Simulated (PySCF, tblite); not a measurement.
Isomers of C5H5NO2Si. Calculated harmonic vibrations of the isolated species, GFN2-xTB (tblite), most abundant isotopes, no scaling. Against measured fundamentals such values can be off by several per cent, at times by over 20. Modes of hydrogen on silicon can be 10 to 20 % off. One conformer each.

Electronic energies: PBE0/pcSseg-1 single points on the GFN2-xTB geometries (PySCF, gas phase).

```
                    SMILES  electronic energy, lowest = 0 (kcal/mol)
       N#Cc1ccc(O[SiH3])o1                                      52.8
     C#C/C=C(/C#N)O[SiH2]O                                      70.5
    N#C/C=C/C(=O)[SiH2]C=O                                      93.7
       C#Cc1ncc(O[SiH3])o1                                      85.4
N#C[C@@H]1[SiH2]C(=O)CC1=O                                      63.3
      c1cnc2c(c1)O[SiH2]O2                                       0.0
```

Q: How do GFN2-xTB zero-point energies change the relative energies?

A: 
```json
{"SMILES": "c1cnc2c(c1)O[SiH2]O2", "ZPE (kcal/mol)": "57.2", "of it from modes above 1550 cm⁻¹": "24.6", "electronic (kcal/mol)": "0.0", "with ZPE, lowest = 0 (kcal/mol)": "0.0", "lowest mode (cm⁻¹)": "135", "rings": "2"}
{"SMILES": "N#Cc1ccc(O[SiH3])o1", "ZPE (kcal/mol)": "53.8", "of it from modes above 1550 cm⁻¹": "24.7", "electronic (kcal/mol)": "52.8", "with ZPE, lowest = 0 (kcal/mol)": "49.3", "lowest mode (cm⁻¹)": "73", "rings": "1"}
{"SMILES": "N#C[C@@H]1[SiH2]C(=O)CC1=O", "ZPE (kcal/mol)": "54.3", "of it from modes above 1550 cm⁻¹": "27.9", "electronic (kcal/mol)": "63.3", "with ZPE, lowest = 0 (kcal/mol)": "60.4", "lowest mode (cm⁻¹)": "41", "rings": "1"}
{"SMILES": "C#C/C=C(/C#N)O[SiH2]O", "ZPE (kcal/mol)": "52.5", "of it from modes above 1550 cm⁻¹": "30.0", "electronic (kcal/mol)": "70.5", "with ZPE, lowest = 0 (kcal/mol)": "65.7", "lowest mode (cm⁻¹)": "58", "rings": "0"}
{"SMILES": "C#Cc1ncc(O[SiH3])o1", "ZPE (kcal/mol)": "52.9", "of it from modes above 1550 cm⁻¹": "24.8", "electronic (kcal/mol)": "85.4", "with ZPE, lowest = 0 (kcal/mol)": "81.0", "lowest mode (cm⁻¹)": "71", "rings": "1"}
{"SMILES": "N#C/C=C/C(=O)[SiH2]C=O", "ZPE (kcal/mol)": "51.8", "of it from modes above 1550 cm⁻¹": "29.8", "electronic (kcal/mol)": "93.7", "with ZPE, lowest = 0 (kcal/mol)": "88.2", "lowest mode (cm⁻¹)": "33", "rings": "0"}
```

The zero-point energies span 5.4 kcal/mol, from `N#C/C=C/C(=O)[SiH2]C=O` to `c1cnc2c(c1)O[SiH2]O2`. The order is unchanged.

Q: And how do the electronic energies of GFN2-xTB itself compare?

A: `c1cnc2c(c1)O[SiH2]O2` 0.0; `N#Cc1ccc(O[SiH3])o1` 56.7; `N#C[C@@H]1[SiH2]C(=O)CC1=O` 114.4; `C#C/C=C(/C#N)O[SiH2]O` 84.9; `C#Cc1ncc(O[SiH3])o1` 70.5; `N#C/C=C/C(=O)[SiH2]C=O` 159.1 kcal/mol, lowest = 0. Against the energies above, taken from the same isomer `c1cnc2c(c1)O[SiH2]O2`, the largest difference is 65.4 kcal/mol.

Q: What do entropy and thermal enthalpy add at 298.15 K and 1 bar (rigid rotor, harmonic oscillator, one conformer each)?

A: 
```tsv
SMILES	point group	symmetry number	S (cal/(mol K))	H − H(0) (kcal/mol)	ZPE + H − H(0) − TS (kcal/mol)
c1cnc2c(c1)O[SiH2]O2	Cs	1	83.8	5.13	37.4
N#Cc1ccc(O[SiH3])o1	Cs	1	94.8	6.33	31.8
N#C[C@@H]1[SiH2]C(=O)CC1=O	C1	1	95.3	6.44	32.3
C#C/C=C(/C#N)O[SiH2]O	Cs	1	103.5	7.51	29.2
C#Cc1ncc(O[SiH3])o1	Cs	1	95.9	6.50	30.8
N#C/C=C/C(=O)[SiH2]C=O	C1	1	107.5	7.61	27.3
```

Wall-clock times with 14 atoms in the input: PBE0/pcSseg-1 NMR shielding in PySCF (6 runs), 23 to 48 s each. They ran on one thread of various Arm Neoverse and Intel Xeon processors. The hosts were shared, so the times are rough.
